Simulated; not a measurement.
Consider the formal exchange of groups at a C–C bond: `C/C=C/CC` + `C[SiH]1[CH2][AlH]1` → `C[C@H]1[AlH][Si@@H]1C` + `C/C=C/C`.

Isolated molecules relaxed with PBE0-D4/def2-TZVP; ΔE leaves out vibrations. CBS: MP2 limit from def2 TZ/QZ plus the TZ coupled-cluster correction, frozen cores. Double bonds are as drawn, so ΔE can hold a change between cis and trans. DFT in def2-TZVPP. B3LYP here is the variant with VWN-RPA as its local correlation; programs differ in this. One conformer a species, not always the lowest.

```csv
level,ΔE (kJ/mol),difference from CCSD(T)/CBS
PBE-D4,6.7,-4.9
r2SCAN-D4,10.2,-1.4
PBE0-D4,8.9,-2.7
B3LYP-D4,9.3,-2.3
ωB97X-V,12.2,0.6
ωB97M-V,11.6,0.0
B2PLYP,10.9,-0.7
PBE,7.6,-4.0
r2SCAN,10.4,-1.2
PBE0,9.8,-1.8
B3LYP,10.8,-0.8
HF/def2-TZVPP,16.7,5.1
MP2/def2-TZVPP,10.5,-1.1
SCS-MP2/def2-TZVPP,11.2,-0.4
CCSD/def2-TZVPP,12.9,1.3
CCSD(T)/def2-TZVPP,11.6,0.0
HF/def2-QZVPP,17.0,5.4
MP2/def2-QZVPP,10.7,-0.9
SCS-MP2/def2-QZVPP,11.4,-0.2
HF/CBS(def2),17.0,5.4
MP2/CBS(def2),10.6,-1.0
CCSD/CBS(def2),13.0,1.4
CCSD(T)/CBS,11.6,0
```

Largest T1 diagnostic among the species: 0.012.

In def2-TZVPP, CCSD(T) changes the Hartree–Fock value by −5.1 kJ/mol (the triples alone add −1.3 kJ/mol) and MP2 changes it by −6.2 kJ/mol.

CCSD(T)/CBS has its own doubt, a few kJ/mol and more with outer-core shells, so smaller differences from it don't rank the levels.

Wall times of runs on species here (11 to 15 atoms): PBE-D4/def2-TZVPP single point (4 runs), 1.8 to 3.9 s each; B3LYP-D4/def2-TZVPP single point (4 runs), 2.7 to 8 s each; PBE0-D4/def2-TZVP relaxation (4 runs), 12 to 51 s each; CCSD(T)/def2-TZVPP single point (4 runs), 66 s to 14 min each. They ran on 2 to 4 threads of various AMD EPYC, Arm Neoverse and Intel Xeon processors. The hosts were shared with other jobs. The program was a development build.
